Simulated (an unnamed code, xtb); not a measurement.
PBE against CCSD(T) for stibine, multiplicity 1. Each level is taken at its own relaxed geometries (xtb for GFN1-xTB, GFN2-xTB; the unnamed code for the rest; where no basis is named, def2-TZVP with def2 ECPs; correlated levels with the program's default frozen cores; DFT functionals carry a dispersion term only where D3 is named).

The structure compared is the lowest at CCSD(T) among those that both levels reach and that pass the checks made (modes over 15 cm⁻¹, clear bonding, no singlet with degenerate open orbitals and, where defined, T1 under 0.022 for singlets or 0.03 for open shells and <S²> within 0.1 of the pure value). Its geometry at CCSD(T):

```xyz
4

Sb     0.0066    -0.0053     0.7146
H     -0.8956    -1.0867    -0.2381
H     -0.4981     1.3197    -0.2237
H      1.3870    -0.2277    -0.2529
```
Charge 0, spin multiplicity 1.

```json
[
 {"quantity": "mean Sb–H bond (Å)", "GFN1-xTB": "1.690", "GFN2-xTB": "1.684", "HF/STO-3G": "1.644", "HF": "1.696", "PBE": "1.724", "MP2": "1.687", "CCSD(T)": "1.700", "PBE − CCSD(T)": "+0.024"},
 {"quantity": "highest mode (cm⁻¹)", "GFN1-xTB": "1928", "GFN2-xTB": "1679", "HF/STO-3G": "2460", "HF": "2080", "PBE": "1895", "MP2": "2076", "CCSD(T)": "1996", "PBE − CCSD(T)": "-101"},
 {"quantity": "harmonic zero-point energy (kcal/mol)", "GFN1-xTB": "12.07", "GFN2-xTB": "10.60", "HF/STO-3G": "15.05", "HF": "12.81", "PBE": "11.54", "MP2": "12.59", "CCSD(T)": "12.16", "PBE − CCSD(T)": "-0.62"}
]
```

The ab initio and DFT runs are restricted. Only some starts were tried; other isomers or loose complexes may lie lower. Modes are matched by rank, not by symmetry. 

CCSD(T) is a level with limits of its own, so these are differences from it and not errors. Differences are taken before rounding.
HF/STO-3G: All electrons are treated without relativity.
CCSD(T): Frozen orbitals beyond the core potentials: 4.
Bonds are judged by distance (1.2 times the sum of covalent radii, 1.32 for bridging hydrogen, 1.5 where pieces are held stiffly; atoms across a flat four-ring of two O, N, S or halogen bridges, and doubly bridged s-block atoms, are not joined).
